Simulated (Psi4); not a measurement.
Someone meant to run PBE0/STO-3G in Psi4 1.11 on Cl₂Sr (SMILES [Cl][Sr][Cl]), singlet, at a GFN2-xTB geometry (such geometries of metal compounds can be far from the true shape) (all electrons, no relativity).

The Psi4 input:
```
memory 2 GB

molecule {
0 1
Sr    0.29122395   -0.61094818    0.12088586
Cl    1.08031446    1.07365832   -1.54654975
Cl   -1.73128564    0.29199055
}

set basis sto-3g
set scf_type pk

energy('pbe0')
print_variables()
```

Output, abridged:

```
Traceback (most recent call last):
  File "psi4", line 375, in <module>
  File "<string>", line 15, in <module>
  File "site-packages/psi4/driver/molutil.py", line 285, in geometry
  File "site-packages/qcelemental/molparse/from_string.py", line 263, in from_string
  File "site-packages/qcelemental/molparse/from_string.py", line 237, in from_string
  File "site-packages/qcelemental/molparse/from_string.py", line 218, in parse_as_psi4_ish

qcelemental.exceptions.MoleculeFormatError: Unprocessable Molecule remnants under [psi4, xyz, xyz+, psi4+]:
Cl   -1.73128564    0.29199055

Printing out the relevant lines from the Psithon --> Python processed input file:
    from psi4.driver.wrapper_database import database, db, DB_RGT, DB_RXN
    from psi4.driver.wrapper_autofrag import auto_fragments
    psi4_io = core.IOManager.shared_object()
    core.set_memory_bytes(2000000000)

--> geometry("""
    0 1
    Sr    0.29122395   -0.61094818    0.12088586
    Cl    1.08031446    1.07365832   -1.54654975
    Cl   -1.73128564    0.29199055
    """)

!------------------------------------------------------------------!
!                                                                  !
!  Unprocessable Molecule remnants under [psi4, xyz, xyz+, psi4+]: !
! Cl   -1.73128564    0.29199055                                   !
!                                                                  !
!------------------------------------------------------------------!
```

**Question.** Diagnose this run.

**Answer.** The z coordinate of atom 3 was lost. The program stops before any SCF cycle: `qcelemental.exceptions.MoleculeFormatError: Unprocessable Molecule remnants under [psi4, xyz, xyz+, psi4+]:`. Mend: give three coordinates.
```diff
-Cl   -1.73128564    0.29199055
+  Cl   -1.73128564    0.29199055    1.27633429
 }
```
The mended run converges to -4010.60321 Eh.
